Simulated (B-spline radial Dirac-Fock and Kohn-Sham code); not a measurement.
# Dipole and non-dipole photoemission parameters of No 4d5/2

System: atomic nobelium, configuration 1s2 2s2 2p6 3s2 3p6 3d10 4s2 4p6 4d10 4f14 5s2 5p6 5d10 5f14 6s2 6p6 7s2; threshold 1063.1 eV (orbital energy of the model). Level of theory: Dirac-Hartree-Slater photoionisation with a Latter tail; cross sections with all multipoles, angular parameters from the dipole term and its interference with E2; a B-spline atomic structure program.

For linearly polarised light dσ/dΩ = σ/(4π) [1 + β P₂(cos θ) + (δ + γ cos²θ) sin θ cos φ], with θ from the polarisation vector and φ the angle between the beam and the projection of the electron momentum on the plane normal to the polarisation.

```
hν (eV)  σ (kb)       β       γ      δ
 1253.6     318  -0.067  -0.129  0.178
   1280     314  -0.003  -0.092  0.203
   1410     289   0.283   0.117  0.190
   1550     262   0.517   0.232  0.134
   1780     222   0.777   0.243  0.070
   1880     206   0.857   0.217  0.053
   1960     194   0.913   0.191  0.042
   2210     161   1.044   0.104  0.021
   3290    78.0   1.293  -0.070  0.013
   4190    46.6   1.356  -0.014  0.025
   6000    19.9   1.373   0.266  0.052
   6460    16.5   1.369   0.348  0.059
   7680       ?       ?       ?      ?
  12000    2.97   1.254   1.239  0.139
  14100    1.83   1.206   1.506  0.170
  15000    1.51   1.187   1.610  0.183
```

Question: Give the values at 7680 eV.

Answer: σ = 10.5 kb, β = 1.350, γ = 0.565, δ = 0.077.

Values without a named source are computed, but for edge energies of neutral atoms, which are taken from tables.
